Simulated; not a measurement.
Species: C$_{2}$HO, SMILES `O=C=[CH-]` with one electron removed (charge 0, multiplicity 2), formula C2HO.

How many basis functions does frozen-core CCSD(T)/aug-cc-pVTZ // PBE0-D3(BJ)/def2-TZVPD use, how many core orbitals are frozen, and how many electrons are correlated?

161 basis functions and 3 frozen orbitals, which leaves 15 correlated electrons. Core time is of the order of minutes.
